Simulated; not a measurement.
Species: the thorium ion Th14+. Configuration: [Xe] 4f14 5d8.

Method: Dirac Kohn-Sham, exchange-only PBE, spin-unpolarised, spherical densities, finite nucleus; open shells fill j = l - 1/2 first; Fermi nuclear charge, rms radius 5.7848 fm; computed with a radial shooting solver on a logarithmic mesh with Libxc functionals.

Energy parts (eV):
total: -720039.61
kinetic: 871087.26
electron-nucleus: -1830727.34
Hartree: 251740.06
exchange: -12139.59

Orbitals (lengths in bohr, moments of r in powers of bohr; <r^-3> diverges for s and p1/2):
orbital,occ.,eigenvalue (eV),<r^-3>,<1/r>
1s1/2,2,-109899.7,-,117.8
2s1/2,2,-20547.40,-,29.66
2p1/2,2,-19826.02,-,29.63
2p3/2,4,-16392.92,32630,22.22
3s1/2,2,-5319.606,-,10.82
3p1/2,2,-4987.833,-,10.73
3p3/2,4,-4201.312,8018,8.777
3d3/2,4,-3664.933,1423,8.681
3d5/2,6,-3503.434,1109,8.277
4s1/2,2,-1505.457,-,4.636
4p1/2,2,-1356.196,-,4.530
4p3/2,4,-1153.009,2092,3.856
4d3/2,4,-912.1642,346.8,3.675
4d5/2,6,-874.4929,263.3,3.534
4f5/2,6,-558.5398,64.02,3.261
4f7/2,8,-548.8895,60.10,3.208
5s1/2,2,-499.6290,-,2.068
5p1/2,2,-441.7242,-,1.965
5p3/2,4,-392.7064,508.6,1.728
5d3/2,4,-305.3967,72.96,1.540
5d5/2,4,-297.5456,55.42,1.494

The highest occupied level is 5d5/2 at -297.55 eV. For comparison, the ionisation energy in NIST's Atomic Spectra Database is 310 eV (theoretical). In exact Kohn-Sham theory the highest level is minus the ionisation energy, but local and semilocal functionals leave it too shallow, through self-interaction and a potential that decays too fast; potentials with the right tail come closer. The electron density at the nucleus is 5.215e+06 e/bohr^3.

Beside tabulated values, note that spin-unpolarised runs miss the spin-polarisation part of the exchange energy of open shells.

The run behind this took 0.14 s (wall time) on one thread (processor not recorded).
